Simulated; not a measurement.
The input (input.yaml):

```yaml
crystal:
  periodic: [false, false, false]
  atoms:
    - { symbol: B, position_ang: [-0.1542, 0.0258, -0.1616] }
    - { symbol: H, position_ang: [-0.869, 0.5033, -1.4077] }
    - { symbol: C, position_ang: [1.0375, 1.0061, 0.2243] }
    - { symbol: C, position_ang: [-1.1639, -0.5445, 0.922] }
    - { symbol: H, position_ang: [-0.3488, -0.3102, -1.6039] }
    - { symbol: O, position_ang: [0.3997, -1.268, -1.1993] }
    - { symbol: H, position_ang: [0.6577, 1.9435, 0.6261] }
    - { symbol: H, position_ang: [1.6672, 0.5689, 0.9984] }
    - { symbol: H, position_ang: [1.6846, 1.2586, -0.6151] }
    - { symbol: H, position_ang: [-1.7002, 0.2543, 1.4289] }
    - { symbol: H, position_ang: [-0.634, -1.1063, 1.6877] }
    - { symbol: H, position_ang: [-1.902, -1.2143, 0.4888] }
    - { symbol: H, position_ang: [1.3255, -1.1172, -1.3886] }
magnetization:
  spin_polarized: true
basis:
  gaussian: { orbitals: "6-31G*" }
hamiltonian:
  xc: r2scanh
md:
  timestep: 0.5
  n_steps: 150
  ensemble: nve
  temperature: 300.0
  initial_velocities: maxwell_boltzmann
  seed: 2840
```

Run as:

```bash
$ dft run input.yaml --threads 2 --pin off --max-ram 3072MiB --backend cpu --events-out ev --progress --plain --runs-dir out
```

Hardware: 2 threads of Arm Neoverse N1, with other jobs on the host.

**Question.** Roughly how long does this run take, and how much memory?

**Answer.** 16 min, with a peak of 0.26 GiB, for 151 ionic steps.
